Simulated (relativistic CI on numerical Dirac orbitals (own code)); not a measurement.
# Calculated levels, Th¹²⁺

Calculated at this level of theory: Dirac-Coulomb-Breit CI, separate exchange-only KLI orbitals for each configuration, model QED (radiative potential, 1s self-energy scaled to tabulated hydrogen-like ionisation energies), unscaled Slater integrals (own radial code, finite nucleus).

CI space (outside the closed core [Kr] 4d10 4f14): 5s2 5p6 5d10, 5s2 5p6 5d9 5f, 5s2 5p6 5d9 6s, 5s2 5p6 5d9 6p, 5s2 5p6 5d9 5g, 5s2 5p5 5d10 5f, 5s2 5p6 5d9 6d, 5s2 5p6 5d9 7s, 5s2 5p6 5d9 7p, 5s2 5p5 5d10 5g, 5s2 5p6 5d9 6f, 5s2 5p5 5d10 6s, 5s 5p6 5d10 5f, 5s2 5p6 5d9 7d, 5s2 5p6 5d9 8s, 5s2 5p6 5d9 8p, 5s2 5p6 5d9 6g, 5s2 5p5 5d10 6p, 5s 5p6 5d10 5g. Double excitations out of closed p, d and f shells are left out; levels of such configurations are missing from the list, as are those of other unlisted configurations, and high levels can miss mixing partners.

| No. | Configuration | Term | J | E (cm⁻¹) | % | Next component (%) | Lifetime (s) | jj configuration (%) |
| --- | --- | --- | --- | --- | --- | --- | --- | --- |
| 1 | 5s2 5p6 5d10 | 1S | 0 | 0 | 100 |  |  | closed (100) |
| 2 | 5s2 5p6 5d9 6s | 3D | 3 | 490479 | 100 |  |  | 5d5/2^5 6s (100) |
| 3 | 5s2 5p6 5d9 6s | 3D | 2 | 497186 | 51 | 49 1D | 1.73e-06 | 5d5/2^5 6s (99) |
| 4 | 5s2 5p6 5d9 6s | 3D | 1 | 548309 | 100 |  | 3.66e-04 | 5d3/2^3 5d5/2^6 6s (100) |
| 5 | 5s2 5p6 5d9 6s | 1D | 2 | 553736 | 51 | 49 3D | 1.17e-06 | 5d3/2^3 5d5/2^6 6s (99) |
| 6 | 5s2 5p6 5d9 6p | 3P° | 2 | 659773 | 59 | 28 3D° | 1.69e-10 | 5d5/2^5 6p1/2 (98) |
| 7 | 5s2 5p6 5d9 6p | 3F° | 3 | 665129 | 48 | 33 1F° | 1.56e-10 | 5d5/2^5 6p1/2 (99) |
| 8 | 5s2 5p6 5d9 6p | 3F° | 2 | 719335 | 79 | 12 1D° | 1.58e-10 | 5d3/2^3 5d5/2^6 6p1/2 (98) |
| 9 | 5s2 5p6 5d9 6p | 3D° | 1 | 725907 | 44 | 29 3P° | 2.75e-11 | 5d3/2^3 5d5/2^6 6p1/2 (91) |
| 10 | 5s2 5p6 5d9 5f | 3P° | 0 | 737559 | 100 |  | 2.84e-08 | 5d5/2^5 5f5/2 (100) |
| 11 | 5s2 5p6 5d9 5f | 3P° | 1 | 745278 | 84 | 9 3D° | 3.20e-10 | 5d5/2^5 5f5/2 (72) |
| 12 | 5s2 5p6 5d9 5f | 3P° | 2 | 757491 | 62 | 25 3D° | 9.58e-10 | 5d5/2^5 5f7/2 (56) |
| 13 | 5s2 5p6 5d9 6p | 3F° | 4 | 761013 | 91 | 8 5s2 5p6 5d9 5f 3F° | 4.37e-11 | 5d5/2^5 6p3/2 (91) |
| 14 | 5s2 5p6 5d9 5f | 3H° | 5 | 762575 | 63 | 35 1H° | 1.88e-03 | 5d5/2^5 5f5/2 (98) |
| 15 | 5s2 5p6 5d9 5f | 3H° | 6 | 762663 | 100 |  | 2.99e+00 | 5d5/2^5 5f7/2 (100) |
| 16 | 5s2 5p6 5d9 6p | 1D° | 2 | 766806 | 44 | 26 3P° | 5.18e-11 | 5d5/2^5 6p3/2 (76) |
| 17 | 5s2 5p6 5d9 6p | 1P° | 1 | 767571 | 60 | 35 3P° | 8.10e-12 | 5d5/2^5 6p3/2 (93) |
| 18 | 5s2 5p6 5d9 5f | 3F° | 3 | 772087 | 42 | 34 3D° | 1.92e-10 | 5d5/2^5 5f5/2 (59) |
| 19 | 5s2 5p6 5d9 5f | 1D° | 2 | 773545 | 37 | 31 3F° | 2.10e-10 | 5d5/2^5 5f5/2 (45) |
| 20 | 5s2 5p6 5d9 6p | 3D° | 3 | 774857 | 60 | 18 1F° | 4.44e-11 | 5d5/2^5 6p3/2 (79) |
| 21 | 5s2 5p6 5d9 5f | 3G° | 4 | 776484 | 42 | 21 3H° | 1.05e-09 | 5d5/2^5 5f5/2 (91) |
| 22 | 5s2 5p6 5d9 5f | 3F° | 4 | 781193 | 55 | 31 1G° | 6.00e-10 | 5d5/2^5 5f7/2 (89) |
| 23 | 5s2 5p6 5d9 5f | 3G° | 5 | 786067 | 76 | 21 1H° | 3.09e-02 | 5d5/2^5 5f7/2 (99) |
| 24 | 5s2 5p6 5d9 5f | 1F° | 3 | 791545 | 38 | 34 3D° | 1.46e-09 | 5d5/2^5 5f7/2 (73) |
| 25 | 5s2 5p6 5d9 5f | 3D° | 1 | 797388 | 86 | 10 3P° | 1.76e-11 | 5d3/2^3 5d5/2^6 5f5/2 (44) |
| 26 | 5s2 5p6 5d9 6p | 3P° | 0 | 811762 | 99 |  | 4.36e-11 | 5d3/2^3 5d5/2^6 6p3/2 (99) |
| 27 | 5s2 5p6 5d9 5f | 1D° | 2 | 817956 | 33 | 32 3P° | 1.04e-09 | 5d3/2^3 5d5/2^6 5f7/2 (73) |
| 28 | 5s2 5p6 5d9 5f | 3H° | 4 | 818407 | 71 | 19 1G° | 2.22e-04 | 5d3/2^3 5d5/2^6 5f5/2 (93) |
| 29 | 5s2 5p6 5d9 6p | 3F° | 3 | 823452 | 48 | 39 1F° | 4.14e-11 | 5d3/2^3 5d5/2^6 6p3/2 (95) |
| 30 | 5s2 5p6 5d9 6p | 3D° | 1 | 824365 | 52 | 36 3P° | 2.41e-11 | 5d3/2^3 5d5/2^6 6p3/2 (96) |
| 31 | 5s2 5p6 5d9 5f | 3F° | 2 | 827274 | 47 | 18 1D° | 1.82e-10 | 5d3/2^3 5d5/2^6 5f5/2 (70) |
| 32 | 5s2 5p6 5d9 5f | 1H° | 5 | 830512 | 44 | 35 3H° | 2.87e-04 | 5d3/2^3 5d5/2^6 5f7/2 (97) |
| 33 | 5s2 5p6 5d9 6p | 3D° | 2 | 832431 | 42 | 17 1D° | 4.64e-11 | 5d3/2^3 5d5/2^6 6p3/2 (76) |
| 34 | 5s2 5p6 5d9 5f | 3G° | 3 | 838122 | 53 | 31 3F° | 1.05e-09 | 5d3/2^3 5d5/2^6 5f7/2 (59) |
| 35 | 5s2 5p6 5d9 5f | 3G° | 4 | 843068 | 47 | 34 1G° | 2.65e-08 | 5d3/2^3 5d5/2^6 5f7/2 (97) |
| 36 | 5s2 5p6 5d9 5f | 1F° | 3 | 846555 | 60 | 19 3G° | 2.11e-09 | 5d3/2^3 5d5/2^6 5f5/2 (61) |
| 37 | 5s2 5p6 5d9 5f | 1P° | 1 | 986242 | 93 | 4 5s2 5p6 5d9 6f 1P° | 3.17e-13 | 5d3/2^3 5d5/2^6 5f5/2 (50) |
| 38 | 5s2 5p6 5d9 6d | 3S | 1 | 1002301 | 59 | 36 3P | 1.45e-11 | 5d5/2^5 6d3/2 (88) |
| 39 | 5s2 5p6 5d9 6d | 3G | 4 | 1012856 | 53 | 42 1G | 1.31e-11 | 5d5/2^5 6d3/2 (99) |
| 40 | 5s2 5p6 5d9 6d | 3D | 2 | 1014843 | 49 | 38 3P | 1.35e-11 | 5d5/2^5 6d3/2 (96) |
| 41 | 5s2 5p6 5d9 6d | 3F | 3 | 1019336 | 46 | 29 3D | 1.31e-11 | 5d5/2^5 6d3/2 (98) |
| 42 | 5s2 5p6 5d9 6d | 1P | 1 | 1025036 | 56 | 23 3D | 2.07e-11 | 5d5/2^5 6d5/2 (89) |
| 43 | 5s2 5p6 5d9 6d | 3G | 5 | 1027583 | 100 |  | 1.94e-11 | 5d5/2^5 6d5/2 (100) |
| 44 | 5s2 5p6 5d9 6d | 3D | 3 | 1033975 | 55 | 38 1F | 1.98e-11 | 5d5/2^5 6d5/2 (98) |
| 45 | 5s2 5p6 5d9 6d | 1D | 2 | 1034244 | 50 | 36 3P | 2.02e-11 | 5d5/2^5 6d5/2 (96) |

Energies count from the lowest computed level; ° marks odd parity; lifetimes are radiative, by E1, M1, E2, M2, E3 decay to levels of this space only; some are left blank where a channel outside the calculation adds to the decay or the decay crosses a small, uncertain gap. Filled j subshells are mostly left out of the jj labels.

The mean weight of the leading LS term, summed over parents, in these 45 levels is 63 %, and that of the leading jj configuration (from the same eigenvectors) 86 %, so jj coupling describes them better and the LS labels are nominal.

At this charge transitions that keep the count of f electrons are usually good to a few per cent. Levels and lines within the n = 5 or 6 shells can be off by up to 10 % or somewhat more, and those that change n by about 2 %, since core polarisation is missing. Levels that differ in their count of f electrons can be misplaced by several ten thousand cm⁻¹, since the correlation energy of f electrons is missing or only estimated; rates across such gaps can be off by orders of magnitude.

LS names give the leading component of a level, which can be under half, so a name can repeat, a term be missing and a line seem to break the LS rules.

The run behind this needed 2.8 s on one thread of Intel Xeon Platinum 8375C (Ice Lake). The host was shared with other jobs, which can slow a run.
